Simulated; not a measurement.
Pa II, configuration [Rn] 5f2 7p2 (not the ground configuration). Calculated with a radial shooting solver on a logarithmic mesh with Libxc functionals: Dirac Kohn-Sham, PBE, spin-unpolarised, spherical densities, point nucleus; open shells fill j = l - 1/2 first. Some entries of the table are withheld. Estimate them.

| orbital | occ. | eigenvalue (hartree) | <1/r> (bohr^-1) |
|---|---|---|---|
| 1s1/2 | 2 | -4145.421 | 120.7 |
| 2s1/2 | 2 | -771.1938 | 30.41 |
| 2p1/2 | 2 | -743.1819 | 30.30 |
| 2p3/2 | 4 | -609.8701 | 22.50 |
| 3s1/2 | 2 | -194.1394 | 11.07 |
| 3p1/2 | 2 | -181.4568 | (1) |
| 3p3/2 | 4 | -150.8291 | (2) |
| 3d3/2 | 4 | -130.7498 | (3) |
| 3d5/2 | 6 | -124.5039 | (4) |
| 4s1/2 | 2 | -49.32536 | (5) |
| 4p1/2 | 2 | (6) | 4.624 |
| 4p3/2 | 4 | (7) | 3.916 |
| 4d3/2 | 4 | -26.64478 | 3.735 |
| 4d5/2 | 6 | -25.18133 | 3.588 |
| 4f5/2 | 6 | -13.29305 | 3.315 |
| 4f7/2 | 8 | -12.91585 | 3.260 |
| 5s1/2 | 2 | -11.10065 | 2.090 |
| 5p1/2 | 2 | -8.91908 | 1.976 |
| 5p3/2 | 4 | -7.07348 | 1.716 |
| 5d3/2 | 4 | -3.89182 | 1.490 |
| 5d5/2 | 6 | -3.62004 | 1.436 |
| 6s1/2 | 2 | -2.00018 | 0.8805 |
| 6p1/2 | 2 | -1.37507 | 0.7796 |
| 6p3/2 | 4 | -1.06957 | 0.6753 |
| 5f5/2 | 2 | -0.41984 | 0.8830 |
| 5f7/2 | 0 | -0.39313 | 0.8595 |
| 7p1/2 | 2 | -0.26945 | 0.2794 |
| 7p3/2 | 0 | -0.23212 | 0.2508 |

Answer. 
(1) 3p1/2 <1/r> (bohr^-1): 10.96
(2) 3p3/2 <1/r> (bohr^-1): 8.902
(3) 3d3/2 <1/r> (bohr^-1): 8.805
(4) 3d5/2 <1/r> (bohr^-1): 8.386
(5) 4s1/2 <1/r> (bohr^-1): 4.739
(6) 4p1/2 eigenvalue (hartree): -43.63913
(7) 4p3/2 eigenvalue (hartree): -35.70036

Timing: the run behind this took 0.22 s (wall time) on one thread (processor not recorded).
